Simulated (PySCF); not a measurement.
Finite-field polarisability of I⁺ (iodine, charge +1)

[Kr] 4d10 5s2 5p4, high-spin 3P determinant. Computed with PySCF 2.14 in aug-cc-pwCVDZ-PP with ECP28MDF, with a scalar-relativistic core potential. Frozen: 4s2 4p6 4d10. Energy changes in a uniform field (μhartree):

```json
{"axis": "x", "F (au)": "0.0032", "HF": "-101.223", "MP2": "-99.976", "CCSD": "-99.886", "CCSD(T)": "-100.005"}
{"axis": "x", "F (au)": "0.0064", "HF": "-404.922", "MP2": "-399.941", "CCSD": "-399.582", "CCSD(T)": "-400.059"}
{"axis": "y", "F (au)": "0.0031", "HF": "-102.896", "MP2": "-103.273", "CCSD": "-103.885", "CCSD(T)": "-104.058"}
{"axis": "y", "F (au)": "0.0062", "HF": "-411.664", "MP2": "-413.183", "CCSD": "-415.633", "CCSD(T)": "-416.325"}
```

By symmetry the remaining axis equals x.

Task: Derive α along x at CCSD(T) from the two fields.

Result: With ΔE = −αF²/2 − γF⁴/24, α = −(16 ΔE(F) − ΔE(2F))/(6F²) = 19.53 bohr³.

Task: And the mean polarisability at each level?

Result: The components xx, yy, zz at CCSD(T) are 19.53, 21.65, 19.53, the third axis being equal by symmetry to one of the two computed. Means: HF 20.32, MP2 20.18, CCSD 20.21, CCSD(T) 20.24 bohr³.

A double-zeta set is small for polarisabilities.
